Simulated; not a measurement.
`COB(Br)OC` + H₂ → `COBBr` + CH₃OH  (hydrogenolysis of a B–O bond)

Gas-phase electronic energies from the program, PBE0-D4/def2-TZVP geometries. CBS: MP2 limit from def2 TZ/QZ plus the TZ coupled-cluster correction, frozen cores. This one scheme is used for every species. Functionals use def2-TZVPP. HSE06 is defined as in plane-wave codes. For Br outer-core shells are correlated without core-valence functions, which leaves a few kJ/mol of doubt a bond. Scalar relativity is left out up to krypton. Each species was taken in one conformer, which may not be the lowest.

```
             level  ΔE (kcal/mol)  difference from CCSD(T)/CBS
            PBE-D4           25.5                         -0.6
         revPBE-D4           26.4                          0.3
        r2SCAN0-D4           27.0                          0.9
          HSE06-D4           25.3                         -0.8
          BHLYP-D4           26.6                          0.5
            revPBE           21.6                         -4.5
           r2SCAN0           26.4                          0.3
         CAM-B3LYP           24.9                         -1.2
       HF/def2-SVP           25.2                         -0.9
  CCSD(T)/def2-SVP           29.0                          2.9
     HF/def2-TZVPP           22.8                         -3.3
   CCSD/def2-TZVPP           25.2                         -0.9
     HF/def2-QZVPP           22.7                         -3.4
SCS-MP2/def2-QZVPP           26.1                          0.0
      HF/CBS(def2)           22.7                         -3.4
    CCSD/CBS(def2)           25.2                         -0.9
       CCSD(T)/CBS           26.1                            0
```

Largest T1 diagnostic among the species: 0.011.

At CCSD(T), def2-SVP lies +2.9 kcal/mol from the extrapolated value and def2-TZVPP +0.0 kcal/mol. From BLYP to BHLYP (50 % exact exchange), in def2-TZVPP and without D4, ΔE moves by +1.4 kcal/mol.

CCSD(T)/CBS has its own doubt, a few kJ/mol and more with outer-core shells, so smaller differences from it don't rank the levels.

Wall-clock times of runs on species here (2 to 12 atoms): revPBE-D4/def2-TZVPP single point (4 runs), 0.1 to 6.5 s each on 2 threads, plus one NVIDIA H100 GPU for one of the runs; BHLYP-D4/def2-TZVPP single point (4 runs), 0.1 to 3.2 s each on 2 threads, plus one NVIDIA H100 GPU for one of the runs; CCSD(T)/def2-TZVPP single point (4 runs), 0.1 to 37 s each on 2 threads, plus one NVIDIA H100 GPU for one of the runs; CCSD(T)/def2-QZVPP single point (2 runs), 0.15 to 87 s each on 2 threads. The processor wasn't recorded. Some GPUs were shared, so the times are rough. The program was a development build.
